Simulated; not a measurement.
Reactions of `[SiH3][SiH2][SiH2][GeH3]`.

Gas-phase electronic energies from the program, PBE0-D4/def2-TZVP geometries. CCSD(T)/CBS is the MP2 limit (def2-TZVPP, def2-QZVPP) plus CCSD(T) − MP2 in def2-TZVPP, frozen cores. This one scheme is used for every species. For Ge outer-core shells are correlated without core-valence functions, which leaves a few kJ/mol of doubt a bond. Scalar relativity is left out up to krypton. One conformer a species, not always the lowest.

(1) Order these by ΔE at CCSD(T)/CBS, lowest first. (Estimate.)
A. `[SiH3][SiH2][SiH2][GeH3]` + CH₃OH → `CO[SiH2][SiH3]` + `[SiH3][GeH3]`
B. `[SiH3][SiH2][SiH2][GeH3]` + `O[Si](O)(F)Cl` → `O[Si](F)(Cl)O[SiH3]` + `[SiH3][SiH2][GeH3]`
C. `[SiH3][SiH2][SiH2][GeH3]` + H₂S → `S[SiH2][SiH2][GeH3]` + SiH₄
D. `[SiH3][SiH2][SiH2][GeH3]` + `C1=CN1` → `[GeH3][N]1C=C1` + trisilane
E. `[SiH3][SiH2][SiH2][GeH3]` + `CSS` → `CS[S][GeH3]` + trisilane
F. `[SiH3][SiH2][SiH2][GeH3]` + `[SiH3][SiH2]S` → `[SiH3][SiH2][SiH2][SiH2][GeH3]` + `[SiH3]S`

Largest T1 diagnostic: 0.013, for `[SiH3][SiH2][SiH2][SiH2][GeH3]`.

Results:

(1) B (-93.8 kJ/mol), A (-65.1 kJ/mol), C (-48.2 kJ/mol), E (-22.6 kJ/mol), F (-8.9 kJ/mol), D (+39.9 kJ/mol).

Wall times of runs on species here: PBE0-D4/def2-TZVP vibrational analysis (14 runs), 2.9 s to 2.9 min each. They ran on 2 to 8 threads of various Arm Neoverse and Intel Xeon processors (where recorded). Some shared hosts; development build.
